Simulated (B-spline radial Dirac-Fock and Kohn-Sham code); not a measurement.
# Form factor and incoherent scattering function of Be²⁺

System: the Be²⁺ ion, 1s2, inside a Watson sphere of charge -2 and radius 2.7 Å (a model of the Madelung potential; inside it an electron's potential energy is raised by 10.7 eV).

The run's input, task.json:

```json
{"items": [{
  "Z": 4,
  "q": 2,
  "cfg": [[1, 0, 2]],
  "A": 9,
  "rrms": 2.519,
  "watson": [-2, 2.7],
  "do": ["scatter"],
  "s": [0.0, 0.05, 0.1, 0.15, 0.2, 0.25, 0.3, 0.35, 0.4, 0.45, 0.5, 0.6, 0.7, 0.8, 0.9, 1.0, 1.1, 1.2, 1.4, 1.6, 1.8, 2.0, 2.5, 3.0, 3.5, 4.0, 5.0, 6.0],
  "pz": [0, 0.1, 0.2, 0.3, 0.4, 0.5, 0.6, 0.8, 1.0, 1.2, 1.4, 1.6, 1.8, 2.0, 2.5, 3.0, 4.0, 5.0, 7.0, 10.0, 15.0, 20.0, 30.0, 40.0, 60.0, 100.0],
  "hv_scatter": [2000, 8047.8, 10000, 17479.3, 20000, 50000, 200000, 500000]
}]}
```

Launch: `python xray_run.py task.json out`

Method: configuration-average Dirac-Fock orbitals. Computed with a B-spline atomic structure program. f₀ is the Fourier transform of the spherical electron density, S the Waller-Hartree incoherent function, and s = sin θ/λ. The electron scattering factor follows from the Mott-Bethe formula f_e = 0.023934 Å⁻¹·(Z − f₀)/s².

```
s (Å⁻¹)     f₀      S  f_e (Å)
      0  2.000  0.000        –
   0.05  1.991  0.017   19.229
    0.1  1.966  0.067    4.867
   0.15  1.925  0.146    2.207
    0.2  1.870  0.251    1.274
   0.25  1.803  0.374    0.841
    0.3  1.726  0.511    0.605
   0.35  1.641  0.653    0.461
    0.4  1.551  0.797    0.366
   0.45  1.458  0.937    0.300
    0.5  1.364  1.070    0.252
    0.6  1.179  1.304    0.188
    0.7  1.007  1.493    0.146
    0.8  0.853  1.637    0.118
    0.9  0.718  1.742    0.097
      1  0.603  1.818    0.081
    1.1  0.506  1.872    0.069
    1.2  0.424  1.910    0.059
    1.4  0.301  1.955    0.045
    1.6  0.216  1.977    0.035
    1.8  0.157  1.988    0.028
      2  0.116  1.993    0.023
    2.5  0.058  1.998    0.015
      3  0.032  1.999    0.011
    3.5  0.019  2.000    0.008
      4  0.011  2.000    0.006
      5  0.005  2.000    0.004
      6  0.003  2.000    0.003
```

f₀ starts at the number of electrons, 2, and has fallen to half at s ≈ 0.70 Å⁻¹. The sum of ⟨r²⟩ over the electrons is 0.4635 bohr². For an ion f_e diverges as s goes to zero, because of the net charge.
